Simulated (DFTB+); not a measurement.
DFTB+ input (SCC-DFTB): The folder sk holds the Slater-Koster set scc that CP2K ships.

```
Geometry = xyzFormat {
10

C     -1.52379400     0.06130300     0.07646200
C     -0.32880700    -0.32837300    -0.77946200
C      1.00776000    -0.07716800    -0.13590900
O      1.16751700     0.39077000     0.96138700
H     -1.52549400    -0.49086200     1.01625200
H     -1.49533300     1.12247100     0.32386100
H     -2.45717100    -0.14613900    -0.44755500
H     -0.32357600     0.20529200    -1.73836000
H     -0.35341500    -1.39076400    -1.05338400
H      1.88390100    -0.36072600    -0.75845800
}
Hamiltonian = DFTB {
  SCC = Yes
  SCCTolerance = 1e-8
  MaxSCCIterations = 300
  Charge = 0
  SlaterKosterFiles = Type2FileNames {
    Prefix = "sk/"
    Separator = ""
    Suffix = ".spl"
    LowerCaseTypeName = Yes
  }
  MaxAngularMomentum {
    C = "p"
    H = "s"
    O = "p"
  }
  Filling = Fermi { Temperature [K] = 0 }
}
ParserOptions { ParserVersion = 14 }
```

Output:

```
|===============================================================================
|
|
|  Copyright (C) 2006 - 2025  DFTB+ developers group
|
|===============================================================================
|
|  When publishing results obtained with DFTB+, please cite the following
|  reference:
|
|    Recent Developments in DFTB+, a Software Package for Efficient Atomistic
|    Quantum Mechanical Simulations, J. Phys. Chem. A 129, 5373−5390 (2025).
|    [https://doi.org/10.1021/acs.jpca.5c01146]
|
|  You should also cite additional publications crediting the parametrization
|  data you use. Please consult the documentation of the SK-files for the
|  references.
|
|===============================================================================

Reading input file 'dftb_in.hsd'
Parser version: 14

--------------------------------------------------------------------------------
Reading SK-files:
./sk/cc.spl
./sk/co.spl
./sk/ch.spl
./sk/oo.spl
./sk/oh.spl
./sk/hh.spl
Done.

Processed input in HSD format written to 'dftb_pin.hsd'

Starting initialization...
--------------------------------------------------------------------------------
Mode:                        Static calculation
Self consistent charges:     Yes
SCC-tolerance:                 0.100000E-07
Max. scc iterations:                    300
Shell resolved Hubbard:      No
Spin polarisation:           No
Nr. of up electrons:            12.000000
Nr. of down electrons:          12.000000
Periodic boundaries:         No
Electronic solver:           Relatively robust
Mixer:                       Broyden mixer
Mixing parameter:                  0.200000
Nr. of chrg. vec. in memory:            300
Max. SCC-cycles:                        300
Electronic temperature:              0.100000E-07 H      0.272114E-06 eV
Initial charges:             Set automatically (system chrg:   0.000E+00)
Included shells:             C:  s, p
                             O:  s, p
                             H:  s
Extra options:
                             Mulliken analysis

--------------------------------------------------------------------------------

***  Geometry step: 0

 iSCC Total electronic   Diff electronic      SCC error
    1   -0.10926764E+02    0.00000000E+00    0.66455287E+00
    2   -0.10948325E+02   -0.10926764E+02    0.39013900E+00
    3   -0.10959362E+02   -0.21561303E-01    0.62416089E-01
    4   -0.10959126E+02   -0.11036760E-01    0.88149552E-01
    5   -0.10959763E+02    0.23603104E-03    0.41423960E-02
    6   -0.10959764E+02   -0.63705787E-03    0.21544157E-02
    7   -0.10959764E+02   -0.10330222E-05    0.43506021E-03
    8   -0.10959764E+02   -0.35721440E-06    0.19719729E-04
    9   -0.10959764E+02   -0.15683595E-07    0.32810998E-05
   10   -0.10959764E+02   -0.21191937E-10    0.75844029E-07
   11   -0.10959764E+02   -0.75495166E-12    0.12452750E-07
>> Charges saved for restart in charges.bin
   12   -0.10959764E+02   -0.53290705E-14    0.83034202E-09

Total Energy:                      -10.7230724500 H         -291.7896 eV
Extrapolated to 0K:                -10.7230724500 H         -291.7896 eV
Total Mermin free energy:          -10.7230724500 H         -291.7896 eV
Force related energy:              -10.7230724500 H         -291.7896 eV

 Fermi distribution function

Calculation with static geometry

********************************************************************************
 iSCC Total electronic   Diff electronic      SCC error
   12   -0.10959764E+02   -0.53290705E-14    0.83034202E-09
********************************************************************************

 Total charge:    -0.00000000

 Atomic gross charges (e)
 Atom           Charge
    1      -0.17035441
    2      -0.13701467
    3       0.28805468
    4      -0.31668174
    5       0.06988935
    6       0.06988943
    7       0.05796992
    8       0.06702412
    9       0.06702389
   10       0.00419943

Nr. of electrons (up):     24.00000000
Atom populations (up)
 Atom       Population
    1       4.17035441
    2       4.13701467
    3       3.71194532
    4       6.31668174
    5       0.93011065
    6       0.93011057
    7       0.94203008
    8       0.93297588
    9       0.93297611
   10       0.99580057

l-shell populations (up)
 Atom Sh.   l       Population
    1   1   0       1.25016803
    1   2   1       2.92018639
    2   1   0       1.22693968
    2   2   1       2.91007499
    3   1   0       1.16700119
    3   2   1       2.54494412
    4   1   0       1.74622325
    4   2   1       4.57045849
    5   1   0       0.93011065
    6   1   0       0.93011057
    7   1   0       0.94203008
    8   1   0       0.93297588
    9   1   0       0.93297611
   10   1   0       0.99580057

Orbital populations (up)
 Atom Sh.   l   m       Population  Label
    1   1   0   0       1.25016803  s
    1   2   1  -1       0.99222446  p_y
    1   2   1   0       0.97465283  p_z
    1   2   1   1       0.95330909  p_x
    2   1   0   0       1.22693968  s
    2   2   1  -1       0.97319229  p_y
    2   2   1   0       0.98215383  p_z
    2   2   1   1       0.95472888  p_x
    3   1   0   0       1.16700119  s
    3   2   1  -1       0.79513200  p_y
    3   2   1   0       0.83274130  p_z
    3   2   1   1       0.91707082  p_x
    4   1   0   0       1.74622325  s
    4   2   1  -1       1.28500283  p_y
    4   2   1   0       1.40075832  p_z
    4   2   1   1       1.88469733  p_x
    5   1   0   0       0.93011065  s
    6   1   0   0       0.93011057  s
    7   1   0   0       0.94203008  s
    8   1   0   0       0.93297588  s
    9   1   0   0       0.93297611  s
   10   1   0   0       0.99580057  s

Fermi level:                        -0.1321653976 H           -3.5964 eV
Band energy:                       -10.5088472060 H         -285.9603 eV
TS:                                  0.0000000000 H            0.0000 eV
Band free energy (E-TS):           -10.5088472060 H         -285.9603 eV
Extrapolated E(0K):                -10.5088472060 H         -285.9603 eV
Input / Output electrons (q):     24.0000000000     24.0000000000

Energy H0:                         -10.9743511798 H         -298.6273 eV
Energy SCC:                          0.0145869030 H            0.3969 eV
Total Electronic energy:           -10.9597642767 H         -298.2304 eV
Repulsive energy:                    0.2366918267 H            6.4407 eV
Total energy:                      -10.7230724500 H         -291.7896 eV
Extrapolated to 0:                 -10.7230724500 H         -291.7896 eV
Total Mermin free energy:          -10.7230724500 H         -291.7896 eV
Force related energy:              -10.7230724500 H         -291.7896 eV

Non-constrained calculation

SCC converged

Dipole moment:   -0.31338082   -0.29617340   -0.70376221 au
Dipole moment:   -0.79653467   -0.75279776   -1.78878526 Debye
```

The geometry given is a B3LYP-D3(BJ)/def2-TZVP minimum.
